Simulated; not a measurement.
A set of 12 reactions (group exchange), with CCSD(T)/CBS values in kJ/mol:

```json
{"reaction": "`N[SiH2]CBO` + `CC` → `CC[SiH2]N` + `CBO`", "ΔE": "16.8"}
{"reaction": "`O=[CH][SnH2][GeH3]` + CH₄ → `[CH3][SnH2][GeH3]` + `C=O`", "ΔE": "-4.9"}
{"reaction": "`C[O][Ga]([OH])[SH]` + `C=CC(O)=S` → `[OH][Ga]([OH])[SH]` + `C=CC(=S)OC`", "ΔE": "-20.4"}
{"reaction": "`CC(C)(C)[CH2][Ga]([Cl])[Cl]` + CH₄ → `C[CH2][Ga]([Cl])[Cl]` + `CC(C)C`", "ΔE": "24.0"}
{"reaction": "`C=CB(C)N` + `C=N` → `C=CB(C)C=N` + NH₃", "ΔE": "122.3"}
{"reaction": "`N[SiH]([GaH2])BF` + CH₄ → `C[SiH](N)[GaH2]` + `BF`", "ΔE": "-14.9"}
{"reaction": "`C=C=C(F)[SiH2]F` + `FC([SiH3])Cl` → `F[SiH2]C(F)[SiH3]` + `C=C=C(F)Cl`", "ΔE": "32.3"}
{"reaction": "`C#[C][Sn]([F])([F])[Cl]` + CH₄ → `[CH3][Sn]([F])([F])[Cl]` + `C#C`", "ΔE": "5.7"}
{"reaction": "`C[Si](C)(C)[Sn]([Cl])([Cl])[Cl]` + `CC(C)N` → `C[SiH](C)C` + `CC(C)[NH][Sn]([Cl])([Cl])[Cl]`", "ΔE": "51.9"}
{"reaction": "`CBCNC` + `[SiH3][SiH2]Cl` → `CB[SiH2][SiH2]Cl` + `CNC`", "ΔE": "11.9"}
{"reaction": "`F[SiH](F)[SiH2]Cl` + `N/C=C(\\F)[SiH3]` → `F[SiH]([SiH3])[SiH2]Cl` + `NC=C(F)F`", "ΔE": "233.4"}
{"reaction": "`[CH3][SbH][S][AlH2]` + `[SiH3][CH2][SnH3]` → `[AlH2][SiH2][CH2][SnH3]` + `[CH3][SbH][SH]`", "ΔE": "111.7"}
```

Isolated molecules relaxed with PBE0-D4/def2-TZVP; ΔE leaves out vibrations. CCSD(T)/CBS is the MP2 limit (def2-TZVPP, def2-QZVPP) plus CCSD(T) − MP2 in def2-TZVPP, frozen cores. This one scheme is used for every species. DFT in def2-TZVPP. B3LYP here is the variant with VWN-RPA as its local correlation; programs differ in this. Elements past krypton have def2 core potentials. For Ga, Ge, Sb, Sn outer-core shells are correlated without core-valence functions, which leaves a few kJ/mol of doubt a bond. Scalar relativity is left out up to krypton. Each species was taken in one conformer, which may not be the lowest. Close contacts that the SMILES don't draw, and that count in the energies: H···Al 1.96 Å in `[AlH2][SiH2][CH2][SnH3]`.

Give the mean, mean absolute and largest difference (level minus CCSD(T)/CBS, kJ/mol) for: r2SCAN-D4, PBE0-D4, B3LYP-D4, B2PLYP, PBE0, HF/def2-TZVPP, SCS-MP2/def2-TZVPP, CCSD/def2-TZVPP, CCSD(T)/def2-TZVPP, HF/def2-QZVPP, MP2/def2-QZVPP, SCS-MP2/def2-QZVPP, HF/CBS(def2), CCSD/CBS(def2). (Estimate.)

The program gave:
| level | mean | mean absolute | largest |
| --- | --- | --- | --- |
| r2SCAN-D4 | 0.6 | 5.5 | -14.2 |
| PBE0-D4 | -1.8 | 8.2 | -28.1 |
| B3LYP-D4 | 1.3 | 4.8 | 12.6 |
| B2PLYP | 1.4 | 3.5 | -11.7 |
| PBE0 | -2.1 | 8.9 | -26.7 |
| HF/def2-TZVPP | 2.4 | 9.3 | -28.4 |
| SCS-MP2/def2-TZVPP | 1.4 | 4.4 | 12.3 |
| CCSD/def2-TZVPP | -0.2 | 2.5 | -5.0 |
| CCSD(T)/def2-TZVPP | -0.3 | 2.1 | -7.1 |
| HF/def2-QZVPP | 2.6 | 9.9 | -29.1 |
| MP2/def2-QZVPP | 2.2 | 4.5 | 14.2 |
| SCS-MP2/def2-QZVPP | 1.7 | 4.4 | 12.8 |
| HF/CBS(def2) | 2.6 | 9.9 | -29.2 |
| CCSD/CBS(def2) | 0.1 | 1.8 | -5.2 |

The largest T1 diagnostic in the set is 0.018, for `C=CC(O)=S` (customary mark 0.02).

CCSD(T)/CBS is a level of theory with its own doubt, and the functionals carry their triple-zeta basis error, so these figures describe this set and don't rank the functionals.

Wall times of runs on species here (4 to 19 atoms): PBE0-D4/def2-TZVPP single point (45 runs), 0.25 to 7 s each on 2 to 4 threads, plus one NVIDIA H100 GPU for 3 of the runs; r2SCAN-D4/def2-TZVPP single point (45 runs), 0.6 to 12 s each on 2 to 4 threads, plus one NVIDIA H100 GPU for 3 of the runs; CCSD(T)/def2-QZVPP single point (8 runs), 4.8 s to 4.8 min each on 2 threads, plus one NVIDIA H100 GPU for one of the runs; MP2/def2-QZVPP single point (37 runs), 2.4 to 42 s each on 2 to 4 threads, plus one NVIDIA H100 GPU for 5 of the runs; CCSD(T)/def2-TZVPP single point (45 runs), 0.55 s to 14 min each on 2 to 4 threads, plus one NVIDIA H100 GPU for 6 of the runs; PBE0-D4/def2-TZVP vibrational analysis (36 runs), 1.7 s to 4.1 min each on 2 to 4 threads, plus one NVIDIA H100 GPU for one of the runs. They ran on various AMD EPYC, Arm Neoverse and Intel Xeon processors (where recorded). Some hosts and some GPUs were shared, so the times are rough. The program was a development build.
